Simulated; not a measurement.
Harmonic frequencies (cm⁻¹) at PBE0-D4/def2-TZVP from the program: 51, 272, 308, 351, 429, 595, 598, 792, 867, 887, 967, 1186, 1314, 1382, 1458, 1462, 2730, 3048, 3115, 3140, 3874.

Each molecule was computed in one conformer, which needn't be the lowest.

Question: Which molecule is it?
A. `CB(O)S`
B. `CSBO`
C. `COBS`
D. `BNC`

Answer: A.

Wall times of runs on species here: PBE0-D4/def2-TZVP vibrational analysis (4 runs), 28 s to 2 min each. They ran on 2 to 4 threads of Arm Neoverse V2 (where recorded). Some shared hosts; development build.
